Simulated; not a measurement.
Values are calculated unless marked as measured or tabulated.
Question: Coherent X-ray form factor from a spherical all-electron density. Code: a radial shooting solver on a logarithmic mesh with Libxc functionals. Model: scalar-relativistic Kohn-Sham, PBEsol, spin-polarised, spherical densities, finite nucleus; Fermi nuclear charge, rms radius of each element as measured or else 0.836 A^(1/3) + 0.57 fm.

sin(theta)/lambda (1/angstrom)  f0 (electrons)
0.05                                    69.759
0.1                                     69.046
0.15                                    67.893
0.2                                     66.346
0.25                                    64.468
0.3                                     62.328
0.4                                     57.549
0.5                                     52.544
0.6                                     47.715
0.8                                     39.357
1                                       32.841
1.25                                    26.615
1.5                                     21.956
2                                       16.294

The species is in the configuration that NIST lists as its ground one. Which atom or ion scatters so?

Answer: The francium ion Fr17+, [Xe] 4f14 5d2. Extrapolating in s^2 from the first two rows gives f0(0) = 70.0, near the electron count 70; among species with that count, the fall with angle is slower the higher Z, and the table is that of Z = 87; from so few rows the species is fixed only to a neighbour or two.

Time and hardware: the run behind this took 0.28 s of wall time on one thread (processor not recorded).
